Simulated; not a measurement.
`[CH3][Ge]([NH2])([Cl])[Cl]` + H₂S → `[CH3][Ge]([SH])([Cl])[Cl]` + NH₃  (ligand exchange at a Ge–N bond)

Isolated molecules relaxed with PBE0-D4/def2-TZVP; ΔE leaves out vibrations. CCSD(T)/CBS adds triple-zeta CCSD(T) − MP2 to the extrapolated MP2 energy (def2 sets, frozen cores). This one scheme is used for every species. Functionals use def2-TZVPP. B3LYP here is the variant with VWN-RPA as its local correlation; programs differ in this. HSE06 is defined as in plane-wave codes. For Ge outer-core shells are correlated without core-valence functions, which leaves a few kJ/mol of doubt a bond. Scalar relativity is left out up to krypton. One conformer a species, not always the lowest.

`[CH3][Ge]([NH2])([Cl])[Cl]`:

Z-matrix (Å, degrees):
```
C
Ge 1 1.935
H 1 1.090 2 109.4
H 1 1.091 2 109.4 3 120.2
H 1 1.090 2 109.3 3 -119.9
N 2 1.813 1 120.4 3 -60.0
Cl 2 2.148 1 107.9 3 60.7
Cl 2 2.148 1 108.0 3 179.3
H 6 1.009 2 115.9 1 66.1
H 6 1.009 2 115.8 1 -66.6
```

H₂S:

```xyz
3

S    -0.002   -0.151    0.601
H    -0.569    0.834   -0.112
H     0.570   -0.683   -0.489
```

`[CH3][Ge]([SH])([Cl])[Cl]`:

```xyz
9

C     1.006   -0.694    0.441
Ge   -0.299    0.649   -0.033
S    -2.362   -0.072   -0.322
Cl   -0.450    2.107    1.530
Cl    0.380    1.651   -1.811
H     0.693   -1.187    1.361
H     1.080   -1.425   -0.364
H     1.973   -0.212    0.587
H    -2.021   -0.818   -1.388
```

NH₃:

Z-matrix (Å, degrees):
```
N
H 1 1.013
H 1 1.013 2 107.1
H 1 1.013 2 107.1 3 -114.5
```

```csv
level,ΔE (kJ/mol),difference from CCSD(T)/CBS
LDA (SPW92),-38.3,-1.8
revPBE-D4,-45.5,-9.0
BLYP-D4,-42.5,-6.0
r2SCAN-D4,-40.7,-4.2
B97M-V,-40.9,-4.4
PBE0-D4,-43.1,-6.6
B3LYP-D4,-40.3,-3.8
r2SCANh-D4,-40.3,-3.8
r2SCAN0-D4,-39.5,-3.0
HSE06-D4,-43.3,-6.8
BHLYP-D4,-37.7,-1.2
CAM-B3LYP-D4,-33.1,3.4
ωB97X-V,-34.4,2.1
ωB97M-V,-36.6,-0.1
B2PLYP,-36.2,0.3
PBE,-43.9,-7.4
revPBE,-44.9,-8.4
r2SCAN,-40.3,-3.8
PBE0,-41.2,-4.7
B3LYP,-37.0,-0.5
r2SCANh,-39.8,-3.3
r2SCAN0,-39.0,-2.5
HSE06,-41.5,-5.0
BHLYP,-33.2,3.3
CAM-B3LYP,-30.9,5.6
LC-ωPBE,-32.6,3.9
RPA@PBE/def2-TZVPP,-31.4,5.1
HF/def2-SVP,-24.0,12.5
CCSD/def2-SVP,-26.4,10.1
CCSD(T)/def2-SVP,-27.7,8.8
HF/def2-TZVPP,-27.4,9.1
MP2/def2-TZVPP,-37.5,-1.0
SCS-MP2/def2-TZVPP,-34.0,2.5
CCSD/def2-TZVPP,-31.3,5.2
HF/def2-QZVPP,-26.8,9.7
MP2/def2-QZVPP,-39.1,-2.6
SCS-MP2/def2-QZVPP,-35.3,1.2
HF/CBS(def2),-26.7,9.8
MP2/CBS(def2),-40.6,-4.1
CCSD/CBS(def2),-34.4,2.1
CCSD(T)/CBS,-36.5,0
```

Largest T1 diagnostic among the species: 0.010.

The D4 term adds −3.3 kJ/mol with B3LYP and −1.8 kJ/mol with PBE0; it sums over pairs of atoms, weighted by their polarisabilities, and B3LYP, whose exchange is more repulsive, gets the larger term. In def2-TZVPP, CCSD(T) changes the Hartree–Fock value by −6.1 kJ/mol (the triples alone add −2.2 kJ/mol) and MP2 changes it by −10.1 kJ/mol.

CCSD(T)/CBS has its own doubt, a few kJ/mol and more with outer-core shells, so smaller differences from it don't rank the levels.

Wall times of runs on species here (3 to 10 atoms): LC-wPBE/def2-TZVPP single point, 0.75 s on 2 threads; PBE-D4/def2-TZVPP single point (4 runs), 0.2 to 1.6 s each on 2 to 4 threads; r2SCAN-D4/def2-TZVPP single point (4 runs), 0.45 to 2.9 s each on 2 to 4 threads; BHLYP-D4/def2-TZVPP single point (4 runs), 0.97 to 75 s each on 2 to 4 threads; CCSD(T)/def2-QZVPP single point (2 runs), 8 to 10 s each on 2 threads; PBE0-D4/def2-TZVP vibrational analysis (4 runs), 2.9 s to 1.7 min each on 2 to 4 threads. They ran on various AMD EPYC and Intel Xeon processors (where recorded). Some hosts were shared, so the times are rough. The program was a development build.
